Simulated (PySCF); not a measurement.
What settings do to a single point of [Bi(CH3)3]2+

The sound run of [Bi(CH3)3]2+ (singlet) uses PySCF 2.14.0, RKS r2SCAN, Bi def2-SVP with ECP60, C def2-SVP, H def2-SVP; non-relativistic Hamiltonian with scalar-relativistic core potentials where named; density fitting; no spin-orbit coupling, grid (50, 194), threshold 1e-8 Eh and 55 cycles, at the relaxed geometry:

```xyz
13

Bi    0.0000    0.0000   -0.6190
C     2.2471    0.0000   -0.6517
H     2.5003    0.0000   -1.7304
H     2.5700    0.9279   -0.1535
H     2.5700   -0.9279   -0.1535
C    -1.1236    1.9461   -0.6517
H    -1.2502    2.1653   -1.7304
H    -2.0886    1.7617   -0.1535
H    -0.4814    2.6896   -0.1535
C    -1.1236   -1.9461   -0.6517
H    -1.2502   -2.1653   -1.7304
H    -0.4814   -2.6896   -0.1535
H    -2.0886   -1.7617   -0.1535
```

There Bi1 has a Mulliken charge of 1.10 e and the dipole about the centre of mass is 0.33 D. Each run below changes one thing and starts from free metal ions and neutral atoms unless it says otherwise; with 55 cycles, smearing, a level shift and second-order steps follow where DIIS fails, and their cycles count. Energy shifts count from the sound run.

```
                                                       change    outcome  cycles  energy shift (eV)  largest force component (eV/Å)  charge on Bi1 (e)  dipole about the centre of mass (D)
                                       all coordinates × 1.12  converged      10               2.82                            2.94               1.11                                 0.34
                                              threshold 1e-06  converged       8             0.0000                            0.01               1.10                                 0.33
start from a density of up to 30 smeared cycles (not counted)  converged       7             0.0000                            0.01               1.10                                 0.33
                                                grid (10, 14)  converged      10              35.43                            2.12               1.39                                 0.37
```

How does the run with this change end: spin (2S) set to 8, limit 56 cycles?

outcome converged, cycles 25, energy shift (eV) 25.41, largest force component (eV/Å) 6.28, charge on Bi1 (e) -0.42, dipole about the centre of mass (D) 1.38.

Unsound on purpose, so not properties of the compound: spin (2S) set to 8, limit 56 cycles; grid (10, 14).

Forces carry noise of the integration grid, about 0.01 to 0.03 eV/Å.

No frequency check is given that shows the relaxed geometry to be a minimum.

Run times: 7 timed runs behind this (inputs of 13 atoms) needed 3.1 to 55 s of wall time each (median 7.8 s), on 2 threads of Arm Neoverse V2. The hosts were shared, so the times are rough.
